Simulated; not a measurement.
Kohn–Sham single points on CHAlOSe (`[Se]=[C]1[O][AlH]1`).

```yaml
crystal:
  periodic: [false, false, false]
  atoms:
    - {symbol: Se, position_ang: [-1.900556, -1.647507, 0.707974]}
    - {symbol: C, position_ang: [-0.602327, -0.580337, 0.234627]}
    - {symbol: O, position_ang: [0.724415, -0.784204, 0.153984]}
    - {symbol: Al, position_ang: [0.433119, 0.892530, -0.337064]}
    - {symbol: H, position_ang: [1.395251, 2.045818, -0.801021]}
basis:
  gaussian: {orbitals: def2-TZVPP}
hamiltonian: {xc: {name: revPBE}, dispersion: d4}
output: {orbitals: {seedname: orbitals}}
```

```sh
$ dft run in.yaml --threads 2 --pin off --events-out ev --progress --plain --max-ram 4352MiB
```

Shortened log:

```
Functional definition: revPBE
1046 factors; their error is unknown
mean field evaluation 1: about -75024.2758 eV, gradient 8.3e1 eV
mean field evaluation 2: about -74818.7400 eV, gradient 2.5e2 eV
mean field evaluation 4: about -75027.9680 eV, gradient 6.8e1 eV
mean field evaluation 8: about -75039.5701 eV, gradient 3.6e-1 eV
mean field evaluation 16: about -75039.5368 eV, gradient 1.6e-4 eV
mean field -75039.53680329 eV, -2757.6521138962 hartree, gradient 2.4e-5 eV, S^2 0.000000; 0 other end points of the search recorded, 0 dependent functions left out
reference -75039.53684951 eV, -2757.6521155944 hartree; 31, 31 occupied and 135, 135 virtual orbitals, 1046 factors
Total energy: -75039.86867635 eV, -2757.6643100059 hartree
```

It took 2 s on 2 threads of an Arm Neoverse V1 on a shared host, with 0.19 GiB of host memory at the peak.

With the line `hamiltonian: {xc: {name: wB97X-V}}` (abridged; 9 s):

```
Functional definition: wB97X-V
mean field evaluation 16: about -75038.6911 eV, gradient 3.5e-4 eV
mean field -75038.69107435 eV, -2757.6210339306 hartree, gradient 6.3e-5 eV, S^2 0.000000
Total energy: -75038.69107248 eV, -2757.6210338621 hartree
```

Changing it to `hamiltonian: {xc: r2scan, dispersion: d4}` and forces (abridged; 5.5 s):

```
Functional definition: r2SCAN
mean field evaluation 16: about -75044.5449 eV, gradient 3.5e-4 eV
mean field -75044.54486083 eV, -2757.8361566160 hartree, gradient 2.6e-5 eV, S^2 0.000000
Total energy: -75044.57084245 eV, -2757.8371114230 hartree
Atom 0 force    -0.120172    -0.118968     0.050453 eV/Å
Atom 1 force    -0.293685     0.080403     0.006073 eV/Å
Atom 2 force     0.401319    -0.172815     0.010395 eV/Å
Atom 3 force    -0.040586     0.229961    -0.066859 eV/Å
Atom 4 force     0.053124    -0.018581    -0.000063 eV/Å
Dipole moment:     0.432006     0.793748    -0.294383 e Å
```

With the line `hamiltonian: {xc: pbe0, dispersion: d4}` (abridged; 2.8 s):

```
Functional definition: PBE0
mean field evaluation 16: about -75032.7367 eV, gradient 3.4e-5 eV
mean field -75032.73669574 eV, -2757.4022145528 hartree, gradient 3.4e-5 eV, S^2 0.000000
Total energy: -75032.84019956 eV, -2757.4060182481 hartree
```

Changing it to `hamiltonian: {xc: {name: BLYP}, dispersion: d4}` (abridged; 2.4 s):

```
Functional definition: BLYP
mean field evaluation 16: about -75047.9605 eV, gradient 2.8e-4 eV
mean field -75047.96052609 eV, -2757.9616799992 hartree, gradient 1.6e-5 eV, S^2 0.000000
Total energy: -75048.23015468 eV, -2757.9715886672 hartree
```

With the line `hamiltonian: {xc: {name: r2SCANh}, dispersion: d4}` (abridged; 6 s):

```
Functional definition: r2SCANh
mean field evaluation 16: about -75044.1037 eV, gradient 7.8e-4 eV
mean field -75044.10368073 eV, -2757.8199435463 hartree, gradient 3.4e-5 eV, S^2 0.000000
Total energy: -75044.13233450 eV, -2757.8209965531 hartree
```
